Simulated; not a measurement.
The gradient vanishes at this geometry of Al2H2O.

```xyz
5

O      0.9843    -0.0565     0.0008
Al    -0.7209     0.0414    -0.0024
Al     2.6959    -0.1547     0.0085
H     -1.5598    -1.3120    -0.0217
H     -1.3996     1.4818     0.0148
```
Charge 0, spin multiplicity 1.

Problem. Is this stationary point a minimum or a saddle point for PBE-D3(BJ)/def2-TZVP, restricted? Give the evidence from the Hessian.

Solution. Minimum. Vibrational wavenumbers (cm⁻¹): 85, 98, 496, 537, 596, 772 (the lowest ones). The finite-difference Hessian keeps the D3 coordination weights fixed.
